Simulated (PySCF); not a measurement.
C6H9NSSi.
SMILES with atom numbers: `[CH3:1][S:2][Si:3]1(/[CH:4]=[CH:5]/[C:6]#[N:7])[CH2:8][CH2:9]1`

Cartesian coordinates in Å at the GFN2-xTB level; atoms count from 1:
```xyz
18
C6H9NSSi angstrom
C     -2.8386   -0.7489    0.2617
S     -1.2024   -1.5414    0.2329
Si     0.0858    0.1687    0.0461
C      1.8445   -0.3628   -0.2347
C      2.2189   -1.6445   -0.3036
C      3.5549   -2.0292   -0.5159
N      4.6472   -2.3354   -0.6897
C     -0.2931    1.8095    0.9004
C     -0.5377    1.8209   -0.6201
H     -3.5618   -1.5433    0.4142
H     -2.8890   -0.0398    1.0809
H     -3.0226   -0.2570   -0.6877
H      2.5925    0.4099   -0.3424
H      1.5036   -2.4501   -0.1993
H      0.5115    2.4382    1.2516
H     -1.1724    1.9189    1.5195
H     -1.5671    1.9359   -0.9287
H      0.1172    2.4568   -1.1969
```

NICS = −σ at a ghost point: NICS(0) at the centroid of the ring atoms, NICS(1) 1 Å to either side along the normal of their mean plane, zz for the tensor component along that normal. Level: GIAO PBE0/pcSseg-1 (PySCF, non-relativistic, gas phase) on the GFN2-xTB geometry, one conformer.

Ring bond lengths (Å), with Mayer bond orders in brackets: Si3–C8 1.888 (0.91), C8–C9 1.540 (0.88), C9–Si3 1.887 (0.91).

What do the NICS probes read (ppm)?

```
     ring                                              type  NICS(0)  NICS(1), two faces  NICS(1)zz, two faces  rms pucker (Å)  centre to ring atoms, mean (Å)
Si3–C8–C9  3-membered ring with Si; formal bonds all single    -22.4         -6.1 / -6.2         -11.8 / -13.0            0.00                            1.02
```

What can be read from them?

- Si3–C8–C9: mean NICS(1)zz -12.4 ppm, shielded. Si3, C8, C9 have four or more neighbours; no verdict on aromaticity is drawn. NICS(0) lies 16 ppm below the mean NICS(1).

At the first NICS(1) probe listed for ring Si3–C8–C9, 1 Å off the ring, how large is the induced field along the normal in 7.05 T applied along it?

NICSzz × B0 = -11.8 ppm × 7.05 T = -83 μT, against the applied field.

On one thread, Intel Xeon at 2.50 GHz (x86_64), shared host, this took 2.5 min of wall time (with the writing of density and orbital grids) and 0.98 GiB of memory at its peak. This is the whole shielding run at PBE0/pcSseg-1, SCF included.
